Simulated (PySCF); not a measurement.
Choosing a molecule for a target property.

All species are isolated and taken at one optimised geometry, non-relativistic unless stated; the electronic structure was computed with PySCF and density fitting.

The conformers computed, where there is a choice (atom-mapped SMILES and torsion angles):
- `[OH:1][CH:2][c:3]1[cH:4][cH:5][cH:6][cH:7][c:8]1[F:9]`: O1–C2–C3–C4 180°, H–O1–C2–C3 0°
- `[S:1]=[CH:2][CH2:3][C:4]1=[CH:5][CH2:6][N:7][CH:8]=[CH:9]1`: S1–C2–C3–C4 -110°, C2–C3–C4–C5 87°
- `[CH:1]#[C:2][C@:3]([CH3:4])([C:5]#[N:6])[CH:7][S:8][CH3:9]`: C2–C3–C7–S8 -156°, C3–C7–S8–C9 -158°
- `[NH:1][c:2]1[cH:3][cH:4][cH:5][c:6]([F:7])[cH:8]1`: H–N1–C2–C3 180°

(1) Wanted: smallest rotational constant between 0.6 GHz and 1.1 GHz (GFN2-xTB) and isotropic g value above 2.0033 (unrestricted B3LYP/pcH-1, mean-field spin–orbit), at GFN2-xTB geometries. Which candidate meets both?
A. `[CH]([C@@](C)(C#N)C#C)SC` [radical]
B. `[NH]c1cccc(F)c1` [radical]
C. `C1[C@H](C=CO[C]=1)C#CCF` [radical]
D. `O[CH]C1=CC=CC=C1F` [radical]
E. `S=CCC1=CC[N]C=C1` [radical]

Results:

(1) A. Computed values:
```
                           species  smallest rotational constant  isotropic g value
 C1[C@H](C=CO[C]=1)C#CCF [radical]                     0.581 GHz            2.00233
        S=CCC1=CC[N]C=C1 [radical]                     0.654 GHz            2.00300
[CH]([C@@](C)(C#N)C#C)SC [radical]                     0.808 GHz            2.00487
       O[CH]C1=CC=CC=C1F [radical]                     0.980 GHz            2.00325
         [NH]c1cccc(F)c1 [radical]                     1.252 GHz            2.00342
```

Cost: 5 timed runs behind this (inputs of 13 to 17 atoms) took 54 s to 2.1 min of wall time each (median 98 s), on one thread of Arm Neoverse V1 or Arm Neoverse V2. The hosts were shared with other jobs, which can slow a run.
